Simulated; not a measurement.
Reaction (substitution at a C–C bond): `CC(C)CC(C)(C)C` + `[OH][Cd][OH]` → `CC(C)[O][Cd][OH]` + `CC(C)(C)C`

Calculated with an electronic-structure code (gas phase, PBE0-D4/def2-TZVP geometries, no zero-point term in ΔE). CBS: MP2 limit from def2 TZ/QZ plus the TZ coupled-cluster correction, frozen cores. DFT in def2-TZVPP. def2 core potentials past Kr. For Cd outer-core shells are correlated without core-valence functions, which leaves a few kJ/mol of doubt a bond. One conformer a species, not always the lowest.

`CC(C)CC(C)(C)C`:

Cartesian coordinates in Å:
```
C -1.646 -0.404 -1.434
C -0.967 -1.115 -0.271
C -1.992 -1.950 0.489
C -0.254 -0.192 0.718
C 0.940 0.667 0.257
C 0.493 1.939 -0.464
C 1.702 1.091 1.513
C 1.880 -0.132 -0.640
H -0.930 0.047 -2.122
H -2.312 0.387 -1.076
H -2.250 -1.109 -2.012
H -0.224 -1.807 -0.686
H -1.527 -2.505 1.308
H -2.769 -1.310 0.921
H -2.484 -2.669 -0.170
H -0.999 0.474 1.174
H 0.107 -0.831 1.533
H -0.179 2.526 0.168
H 1.359 2.565 -0.698
H -0.025 1.732 -1.400
H 1.048 1.632 2.203
H 2.538 1.749 1.260
H 2.104 0.223 2.042
H 2.774 0.453 -0.874
H 2.205 -1.055 -0.150
H 1.408 -0.404 -1.587
```

`[OH][Cd][OH]`:

Cartesian coordinates in Å:
```
O -1.422 -1.356 0.190
Cd -0.133 0.110 0.041
O 1.023 1.687 -0.066
H -1.339 -1.989 -0.526
H 1.871 1.547 0.360
```

`CC(C)[O][Cd][OH]`:

```xyz
14

C    -1.682    1.206   -0.339
C    -0.286    0.718    0.004
C     0.383    0.076   -1.200
O    -0.408   -0.168    1.087
Cd    1.067   -1.340    1.636
O     2.478   -2.477    2.383
H    -2.302    0.367   -0.668
H    -2.150    1.651    0.540
H    -1.654    1.955   -1.136
H     0.317    1.594    0.300
H     0.442    0.766   -2.046
H     1.409   -0.231   -0.961
H    -0.179   -0.809   -1.514
H     2.565   -3.309    1.912
```

`CC(C)(C)C`:

```xyz
17

C    -0.721    1.051   -0.840
C     0.000    0.000    0.000
C    -1.024   -0.955    0.608
C     0.779    0.689    1.117
C     0.965   -0.785   -0.885
H    -1.290    0.584   -1.649
H    -1.419    1.630   -0.230
H    -0.009    1.749   -1.290
H    -0.534   -1.719    1.218
H    -1.597   -1.464   -0.172
H    -1.730   -0.418    1.247
H     1.308   -0.042    1.736
H     0.111    1.259    1.768
H     1.521    1.381    0.709
H     1.496   -1.546   -0.307
H     1.711   -0.124   -1.334
H     0.432   -1.289   -1.696
```

CCSD(T)/CBS gives +0.24 eV.

(1) Another level gave -0.04 eV. Which?
A. BLYP/def2-TZVPP
B. PBE0/def2-TZVPP
C. revPBE/def2-TZVPP
D. LDA (SPW92)/def2-TZVPP

Largest T1 diagnostic among the species: 0.017.

## Answers

(1) A. BLYP -0.04, LDA (SPW92) 0.17, PBE0 0.11, revPBE 0.01 eV.

From PBE to PBE0 (25 % exact exchange), in def2-TZVPP and without D4, ΔE moves by +0.04 eV. The D4 term adds +0.10 eV with B3LYP and +0.07 eV with PBE0; it sums over pairs of atoms, weighted by their polarisabilities, and B3LYP, whose exchange is more repulsive, gets the larger term. At CCSD(T), def2-SVP lies −0.24 eV from the extrapolated value and def2-TZVPP −0.04 eV.

B3LYP here is the variant with VWN-RPA as its local correlation; programs differ in this.

CCSD(T)/CBS has its own doubt, a few kJ/mol and more with outer-core shells, so smaller differences from it don't rank the levels.

Wall-clock times of runs on species here (5 to 26 atoms): CCSD(T)/def2-SVP single point (4 runs), 1.1 to 22 s each on 2 to 6 threads, plus one NVIDIA H100 GPU for 3 of the runs; PBE0-D4/def2-TZVPP single point (4 runs), 0.5 to 15 s each on 2 to 6 threads, plus one NVIDIA H100 GPU for 3 of the runs; PBE0-D4/def2-TZVP relaxation (4 runs), 12 to 51 s each on 2 to 6 threads, plus one NVIDIA H100 GPU for 3 of the runs; CCSD(T)/def2-TZVPP single point (4 runs), 11 to 32 s each on 2 to 6 threads, plus one NVIDIA H100 GPU for 3 of the runs; PBE0-D4/def2-TZVP vibrational analysis (2 runs), 11 s to 2.1 min each on 2 to 4 threads, plus one NVIDIA H100 GPU for one of the runs. They ran on AMD EPYC 7R13 or AMD EPYC 9R45 (where recorded). Some hosts and some GPUs were shared, and the program was a development build.
